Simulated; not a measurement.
Ideal-gas functions of ClH₃NOSi (`N[SiH]([O])Cl`) radical at 400 K and 1 bar, from a frequency run at PBE0-D4/def2-TZVP.

Molar mass 96.57 g/mol, point group C1 (symmetry number 1), electronic degeneracy 2, moments of inertia 66.419, 155.399, 195.824 u Å². Harmonic wavenumbers (cm⁻¹, unscaled): 117, 195, 263, 310, 482, 545, 720, 789, 823, 886, 911, 1573, 2275, 3580, 3680.

Use S(trans) = R[1.5 ln M + 2.5 ln T − 1.1517]; rotational temperatures θ = 24.2544 K / I; S(rot) = R[ln(√π/σ · √(T³/θAθBθC)) + 1.5]; for each mode x = 1.438777 ν̃/T, S = R[x/(eˣ − 1) − ln(1 − e⁻ˣ)] and H = RT x/(eˣ − 1); 1 cm⁻¹ = 0.0119627 kJ/mol; R = 8.31446 J/(mol·K).

**Question.** By hand: the entropy, in J/(mol·K).

**Answer.** Translation 172.0. Rotation: θ = 0.3652, 0.1561, 0.1239 K, giving 112.5. Vibration, mode by mode: 15.57, 11.43, 9.08, 7.83, 4.71, 3.93, 2.40, 1.97, 1.79, 1.49, 1.39, 0.19, 0.02, 0.00, 0.00, in all 61.8. Electronic 5.8. Sum 352.1 J/(mol·K).

**Question.** By hand: H − E and G − E in kJ/mol, counted from the electronic energy.

**Answer.** Zero-point energy ½ × 17149 × 0.0119627 = 102.6; thermal vibration 13.9; translation, rotation and pV give 4 RT = 13.3. H − E = 129.8 kJ/mol, and G − E = 129.8 − 400 × 352.1/1000 = -11.0 kJ/mol.

Vibration gives 18 % of the entropy, 15.6 J/(mol·K) of it from the mode under 150 cm⁻¹: soft modes count most, and the harmonic formula is weakest for them. The sum counts one conformer and one mirror image; others add a mixing term.

Wall-clock times of runs on this molecule (7 atoms): PBE0-D4/def2-TZVP relaxation, 42 s; PBE0-D4/def2-TZVP vibrational analysis, 76 s. They ran on 4 threads of Arm Neoverse V1. The hosts were shared, so the times are rough. The program was a development build.
